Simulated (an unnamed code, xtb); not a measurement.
**ClGaH4Si2: which of two structures lies lower**

We compare X, `Cl[SiH2][SiH2][Ga]`, a singlet, with Y, a singlet given by its coordinates. Both are isolated molecules in the gas phase, relaxed with PBE0-D3(BJ)/def2-SVP; the shapes shown needn't be the lowest conformers.

X (Å):

```yaml
atoms:
  - { symbol: Cl, position_ang: [-1.9585, 1.8965, 2.1343] }
  - { symbol: Ga, position_ang: [1.5774, -0.8407, -1.9459] }
  - { symbol: Si, position_ang: [-0.6398, 0.4695, 1.3782] }
  - { symbol: Si, position_ang: [-0.0714, 0.8579, -0.8542] }
  - { symbol: H, position_ang: [0.5771, 0.4839, 2.2474] }
  - { symbol: H, position_ang: [0.4886, 2.2551, -0.8977] }
  - { symbol: H, position_ang: [-1.3747, 0.9038, -1.6073] }
  - { symbol: H, position_ang: [-1.2921, -0.8669, 1.5365] }
```

Y (Å):

```yaml
atoms:
  - { symbol: Cl, position_ang: [-1.2803, -0.7413, 1.2538] }
  - { symbol: Ga, position_ang: [-1.9219, 1.5941, -0.0026] }
  - { symbol: Si, position_ang: [0.3723, 0.4787, 0.4278] }
  - { symbol: Si, position_ang: [1.4835, -1.1107, -0.8937] }
  - { symbol: H, position_ang: [2.6990, -0.4891, -1.5097] }
  - { symbol: H, position_ang: [1.9003, -2.3216, -0.1202] }
  - { symbol: H, position_ang: [1.2217, 0.7234, 1.6450] }
  - { symbol: H, position_ang: [0.5687, -1.5424, -1.9968] }
```

Close contacts (Å): Cl1–Ga2 2.73, Cl1–Si3 2.21, Ga2–Si3 2.59, Si3–Si4 2.35, Si3–H7 1.50, Si4–H5 1.50, Si4–H6 1.50, Si4–H8 1.50.

Which of the two would you expect CCSD(T)/def2-SVP + ΔMP2/def2-TZVPP electronic energies to favour?

Too close to call at this level: CCSD(T)/def2-SVP + ΔMP2/def2-TZVPP gives E(Y) − E(X) = −6.24 kJ/mol.

The same difference at several levels:

```json
{"level": "PBE0-D3(BJ)/def2-SVP", "geometry": "PBE0-D3(BJ)/def2-SVP", "E(Y) − E(X) (kJ/mol)": "−15.06", "departure from the last row (kJ/mol)": "−8.82", "job, with rough time for the two": "optimisation, 26 s"}
{"level": "HF/def2-SVP", "geometry": "PBE0-D3(BJ)/def2-SVP", "E(Y) − E(X) (kJ/mol)": "+7.15", "departure from the last row (kJ/mol)": "+13.38", "job, with rough time for the two": "part of the CCSD(T) run"}
{"level": "MP2/def2-SVP", "geometry": "PBE0-D3(BJ)/def2-SVP", "E(Y) − E(X) (kJ/mol)": "−5.96", "departure from the last row (kJ/mol)": "+0.27", "job, with rough time for the two": "part of the CCSD(T) run"}
{"level": "CCSD(T)/def2-SVP", "geometry": "PBE0-D3(BJ)/def2-SVP", "E(Y) − E(X) (kJ/mol)": "−5.89", "departure from the last row (kJ/mol)": "+0.35", "job, with rough time for the two": "single point"}
{"level": "CCSD(T)/def2-SVP + ΔMP2/def2-TZVPP", "geometry": "PBE0-D3(BJ)/def2-SVP", "E(Y) − E(X) (kJ/mol)": "−6.24", "departure from the last row (kJ/mol)": "", "job, with rough time for the two": "single point, 18 s"}
```

HF/def2-SVP puts the two in the other order. The largest departure from CCSD(T)/def2-SVP + ΔMP2/def2-TZVPP is that of HF/def2-SVP, 13.38 kJ/mol. Levels run at GFN2-xTB geometries aren't shown. The last row adds to CCSD(T) the change of the MP2 difference between the two basis sets, here −0.35 kJ/mol.

With harmonic frequencies from PBE0-D3(BJ)/def2-SVP (ideal gas, rigid rotor, one conformer each, 298.15 K, 1 atm): on the last row, ΔE + ΔZPE = −6.55 kJ/mol. A mode under 50 cm⁻¹ makes harmonic enthalpies and free energies unreliable, so none is given.

The correlated steps freeze 24 core orbitals; the filled d shell of Ga is correlated, in a basis made for valence electrons. Run with the unnamed code; the last row on 2 threads of Intel(R) Xeon(R) 6975P-C (Granite Rapids) on a shared host.
